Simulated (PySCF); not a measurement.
Ranking problems on computed properties.

Each SMILES stands for a single optimised conformer of the isolated species, non-relativistic unless stated. Electronic properties by PySCF.

The conformers computed, where there is a choice (atom-mapped SMILES and torsion angles):
- `[CH2:1][C:2](=[O:3])[c:4]1[cH:5][cH:6][c:7](=[O:8])[o:9][cH:10]1`: C1–C2–C4–C5 -8°
- `[O:1]=[CH:2][CH2:3]/[CH:4]=[CH:5]/[SiH2:6][PH:7]`: O1–C2–C3–C4 9°, C2–C3–C4–C5 126°, C4–C5–Si6–P7 -110°, H–P7–Si6–C5 74°
- `[O:1]=[CH:2][CH2:3]/[CH:4]=[CH:5]/[SiH:6][PH2:7]`: O1–C2–C3–C4 -134°, C2–C3–C4–C5 31°, C4–C5–Si6–P7 -14°, H–P7–Si6–C5 178°, H–P7–Si6–C5 85°
- `[PH2:1][Si@@H:2]1[CH2:3][CH:4][CH:5]=[CH:6][O:7]1`: H–P1–Si2–C3 -79°, H–P1–Si2–C3 -173°
- `[CH3:1][C:2]#[C:3][Si@@H:4]([CH2:5][F:6])[C:7]([F:8])[F:9]`: C3–Si4–C5–F6 -174°, C3–Si4–C7–F8 -69°
- `[F:1][CH:2]([F:3])[C:4]1=[CH:5][CH2:6][Si:7]([F:8])[CH2:9]1`: F1–C2–C4–C5 112°
- `[CH3:1][CH2:2][S:3][CH2:4][CH2:5][C:6]#[N:7]`: C1–C2–S3–C4 68°, C2–S3–C4–C5 -102°, S3–C4–C5–C6 177°

(1) Rank by isotropic g value, lowest first (unrestricted B3LYP/pcH-1, mean-field spin–orbit at GFN2-xTB geometries).
A. `[SiH2](/C=C/CC=O)[PH]` [radical]
B. `[CH2]C(=O)c1ccc(=O)oc1` [radical]
C. `CC#C[Si@@H](CF)[C](F)F` [radical]
D. `FC(F)C1=CC[Si](F)C1` [radical]
E. `O=CC/C=C/[SiH]P` [radical]
F. `P[Si@@H]1C[CH]C=CO1` [radical]

(2) Give the two extremes of that set as shifts from the free-electron value 2.002319.

(3) Rank by smallest rotational constant, lowest first (GFN2-xTB).
A. `C(SCCC#N)C`
B. `O=CC/C=C/[SiH2][PH]` [radical]
C. `[CH2]C(=O)c1ccc(=O)oc1` [radical]
D. `C1[Si@H](OC=C[CH]1)P` [radical]

Answers

(1) D (2.00250), F (2.00293), E (2.00356), C (2.00417), B (2.00490), A (2.01139).

(2) `FC(F)C1=CC[Si](F)C1` [doublet state]: +190 ppm; `O=CC/C=C/[SiH2][PH]` [doublet state]: +9070 ppm.

(3) B (0.534 GHz), C (0.695 GHz), A (0.895 GHz), D (1.003 GHz).

Run times: 7 timed runs behind this (inputs of 15 to 16 atoms) needed 45 s to 2.7 min of wall time each (median 71 s), on one thread of various AMD EPYC, Arm Neoverse and Intel Xeon processors. The hosts were shared with other jobs.
